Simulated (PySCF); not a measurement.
# Substituent chemical shifts

Parent skeleton `[SiH3:1][CH:2]=[CH:3][CH2:4][SiH3:5]`; one hydrogen on atom 3 is replaced by X. Hydrogens on one atom are averaged.

PySCF calculation with geometry from GFN2-xTB and NMR shieldings at PBE0/pcSseg-1/GIAO; one conformer, one averaged value for each set of equivalent atoms, no solvent, non-relativistic Hamiltonian.

Scale: TMS for ²⁹Si, ¹³C, ¹H (reference shieldings calculated alike).

Parent (X = H): Si1 -75.0, C2 124.5, C3 157.7, C4 24.7, Si5 -69.5, H(Si1) 4.16, H(C2) 5.83, H(C4) 1.94, H(Si5) 3.85 ppm. Effects are Δδ = δ(X) − δ(H), positive for deshielding.

Question: Give Δδ (ppm) for X = OCHO, N=CH2, Cl, CH2F, CH2CN, nPr, allyl, iPr.

Answer: 
```csv
X,SMILES,Si1,C2,C3,C4,Si5,H(Si1),H(C2),H(C4),H(Si5)
OCHO,O=CO/C(=C\[SiH3])C[SiH3],-8.9,-12.7,+10.4,-0.1,+1.0,-0.25,-0.19,+0.16,+0.07
N=CH2,C=N/C(=C\[SiH3])C[SiH3],-11.0,-29.0,+19.3,+2.9,+6.9,-0.05,-1.23,+0.00,+0.30
Cl,[SiH3]/C=C(/Cl)C[SiH3],-12.1,-9.3,+5.3,+2.1,+1.2,-0.01,-0.17,+0.17,+0.19
CH2F,FC/C(=C\[SiH3])C[SiH3],-9.4,-3.6,+5.1,-2.5,+2.6,-0.01,+0.11,-0.26,+0.10
CH2CN,N#CC/C(=C/[SiH3])C[SiH3],-13.5,-2.5,+2.9,-4.3,-0.9,+0.01,-0.14,+0.26,+0.10
nPr,CCC/C(=C\[SiH3])C[SiH3],-15.9,-10.7,+15.9,+2.0,+4.0,-0.05,-0.39,+0.05,+0.07
allyl,C=CC/C(=C/[SiH3])C[SiH3],-14.8,-8.6,+12.3,-2.8,-2.6,-0.05,-0.31,+0.02,+0.11
iPr,CC(C)/C(=C\[SiH3])C[SiH3],-16.0,-9.9,+19.9,-6.6,+8.8,+0.01,-0.47,-0.07,+0.10
```

Question: Which position responds most, and to which substituents?

Answer: C2: from -29.0 ppm with N=CH2 to -2.5 ppm with CH2CN.

Time and hardware: 9 timed runs behind this (PBE0/pcSseg-1 NMR shielding; inputs of 15 to 24 atoms) needed 21 to 69 s of wall time each (median 37 s), on one thread of various Arm Neoverse and Intel Xeon processors. The hosts were shared with other jobs.
